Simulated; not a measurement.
Reactions of AlGeH7Si, SMILES `[AlH2][SiH2][GeH3]`.

Calculated with an electronic-structure code (gas phase, PBE0-D4/def2-TZVP geometries, no zero-point term in ΔE). CBS: MP2 limit from def2 TZ/QZ plus the TZ coupled-cluster correction, frozen cores. This one scheme is used for every species. Functionals use def2-TZVPP. Elements past krypton have def2 core potentials. For Ge, In, Se outer-core shells are correlated without core-valence functions, which leaves a few kJ/mol of doubt a bond. Scalar relativity is left out up to krypton. One conformer a species, not always the lowest.

| reaction | ωB97M-V (kJ/mol) | MP2/CBS(def2) (kJ/mol) | r2SCAN-D4 (kJ/mol) | CCSD(T)/CBS(def2) (kJ/mol) |
| --- | --- | --- | --- | --- |
| `[AlH2][SiH2][GeH3]` + `C[NH][InH2]` → `C[N]([GeH3])[InH2]` + `[AlH2][SiH3]` | 19 | 9 | 26 | 14 |
| `[AlH2][SiH2][GeH3]` + `O=C=N[SiH3]` → `O=C=[N][GeH3]` + `[AlH2][SiH2][SiH3]` | 62 | 65 | 61 | 60 |
| `[AlH2][SiH2][GeH3]` + HCl → `[AlH2][Cl]` + `[SiH3][GeH3]` | -163 | -166 | -156 | -157 |
| `[AlH2][SiH2][GeH3]` + `O[SiH2]O[SiH2]S` → `O[SiH2][O][AlH2]` + `S[SiH2][SiH2][GeH3]` | -41 | -45 | -41 | -41 |
| `[AlH2][SiH2][GeH3]` + `CBNCO` → `CB[SiH2][AlH2]` + `OC[NH][GeH3]` | 186 | 185 | 185 | 183 |
| `[AlH2][SiH2][GeH3]` + `N[SiH3]` → `[SiH3][NH][GeH3]` + `[AlH2][SiH3]` | 18 | 16 | 26 | 18 |
| `[AlH2][SiH2][GeH3]` + `NC[SeH]` → `NC[SiH2][GeH3]` + `[AlH2][SeH]` | -153 | -157 | -146 | -149 |
| `[AlH2][SiH2][GeH3]` + `[GeH3][SiH2][GeH3]` → `[GeH3][SiH2][GeH2][SiH2][GeH3]` + `[AlH3]` | -20 | -26 | -12 | -18 |
| `[AlH2][SiH2][GeH3]` + `CC(=N)O` → `C/C(O)=[N]\[AlH2]` + `[SiH3][GeH3]` | -86 | -89 | -82 | -79 |
| `[AlH2][SiH2][GeH3]` + `C[SiH2]O` → `C[SiH2][O][GeH3]` + `[AlH2][SiH3]` | -12 | -11 | -5 | -9 |

Largest T1 diagnostic: 0.016, for `C[NH][InH2]`.

Wall times of runs on species here (2 to 17 atoms): PBE0-D4/def2-TZVPP single point (28 runs), 0.2 to 5.5 s each on 2 to 4 threads, plus one NVIDIA H100 GPU for 2 of the runs; PBE0-D4/def2-TZVP vibrational analysis (22 runs), 1.5 s to 5.7 min each on 2 to 4 threads, plus one NVIDIA H100 GPU for one of the runs. They ran on various AMD EPYC, Arm Neoverse and Intel Xeon processors (where recorded). Some hosts and some GPUs were shared, so the times are rough. The program was a development build.
